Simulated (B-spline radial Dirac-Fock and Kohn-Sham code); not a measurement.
Model: Dirac-Fock orbitals of the configuration average with a finite nucleus. Program: a radial atomic solver.

Question: This computed X-ray form factor belongs to an atom or ion in its tabulated ground configuration. Which?

```
sin θ/λ (Å⁻¹)     f₀
         0.15  2.000
          0.2  2.000
         0.45  1.999
          0.6  1.997
          1.1  1.991
          1.4  1.986
          1.6  1.982
          2.5  1.956
            3  1.937
```

Answer: Hf⁷⁰⁺, with 2 electrons in 1s2. f₀ tends to the number of electrons as s goes to zero, which the first rows give only roughly, and the rate of fall reflects the nuclear charge, 72.

Question: This computed X-ray form factor belongs to an atom or ion in its tabulated ground configuration. Which?

```
sin θ/λ (Å⁻¹)     f₀
         0.07  4.999
         0.16  4.996
         0.31  4.986
         0.73  4.926
         1.41  4.732
         2.18  4.396
         2.71  4.117
         3.38  3.737
          4.2  3.271
```

Answer: W⁶⁹⁺, with 5 electrons in [He] 2s2 2p1. f₀ tends to the number of electrons as s goes to zero, which the first rows give only roughly, and the rate of fall reflects the nuclear charge, 74.

Question: This computed X-ray form factor belongs to an atom or ion in its tabulated ground configuration. Which?

```tsv
sin θ/λ (Å⁻¹)	f₀
0.05	41.953
0.1	41.812
0.15	41.578
0.6	36.030
0.7	34.235
1.1	26.826
1.2	25.141
1.4	22.155
1.8	17.780
```

Answer: Po⁴²⁺, with 42 electrons in [Kr] 4d6. f₀ tends to the number of electrons as s goes to zero, which the first rows give only roughly, and the rate of fall reflects the nuclear charge, 84.
